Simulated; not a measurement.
Reactions of C2H7FOSeSi, SMILES `CO[SiH](F)[Se]C`.

Isolated molecules relaxed with PBE0-D4/def2-TZVP; ΔE leaves out vibrations. CCSD(T)/CBS is the MP2 limit (def2-TZVPP, def2-QZVPP) plus CCSD(T) − MP2 in def2-TZVPP, frozen cores. This one scheme is used for every species. Functionals use def2-TZVPP. Elements past krypton have def2 core potentials. For Ge, I, Se, W outer-core shells are correlated without core-valence functions, which leaves a few kJ/mol of doubt a bond. Scalar relativity is left out up to krypton. One conformer a species, not always the lowest.

| reaction | CCSD(T)/CBS(def2) (kJ/mol) |
| --- | --- |
| `CO[SiH](F)[Se]C` + `[OH][AlH2]` → `C[Se][AlH][OH]` + `CO[SiH2]F` | -57 |
| `CO[SiH](F)[Se]C` + H₂ → `CO[SiH2]F` + `C[SeH]` | 46 |
| `CO[SiH](F)[Se]C` + `[OH][GeH3]` → `CO[SiH](F)[O][GeH3]` + `C[SeH]` | -78 |
| `CO[SiH](F)[Se]C` + `[O]=[W]([OH])([OH])([Cl])[Cl]` → `C[O][W](=[O])([OH])([Cl])[Cl]` + `CO[SiH](F)[SeH]` | 28 |
| `CO[SiH](F)[Se]C` + `CC(C)I` → `CO[SiH2][Se]C` + `CC(I)CF` | ? |
| `CO[SiH](F)[Se]C` + `N=C(O)O` → `CN=C(O)O` + `C[Se][SiH](O)F` | ? |
| `CO[SiH](F)[Se]C` + `BC#C` → `C#C[SiH](F)OC` + `B[Se]C` | ? |
| `CO[SiH](F)[Se]C` + CH₃NH₂ → `C[Se]CN` + `CO[SiH2]F` | 90 |
| `CO[SiH](F)[Se]C` + `[CH3][GeH3]` → `[CH3][GeH2][Se]C` + `CO[SiH2]F` | 3 |
| `CO[SiH](F)[Se]C` + `CO[SiH3]` → `CO[SiH2][Se]C` + `CO[SiH2]F` | -9 |

**Question.** Fill in the missing values. (An estimate is asked.)

**Answer.** Computed: `CO[SiH](F)[Se]C` + `CC(C)I` → `CO[SiH2][Se]C` + `CC(I)CF`: +238.5 kJ/mol; `CO[SiH](F)[Se]C` + `N=C(O)O` → `CN=C(O)O` + `C[Se][SiH](O)F`: -32.1 kJ/mol; `CO[SiH](F)[Se]C` + `BC#C` → `C#C[SiH](F)OC` + `B[Se]C`: -29.5 kJ/mol.

Largest T1 diagnostic: 0.021, for `C[O][W](=[O])([OH])([Cl])[Cl]`.

Wall times of runs on species here (2 to 13 atoms): PBE0-D4/def2-TZVPP single point (25 runs), 0.05 to 9.6 s each on 2 to 4 threads, plus one NVIDIA H100 GPU for 4 of the runs; PBE0-D4/def2-TZVP vibrational analysis (15 runs), 0.15 s to 7.1 min each on 2 to 4 threads, plus one NVIDIA H100 GPU for one of the runs. They ran on various AMD EPYC, Arm Neoverse and Intel Xeon processors (where recorded). Some hosts and some GPUs were shared with other jobs. The program was a development build.
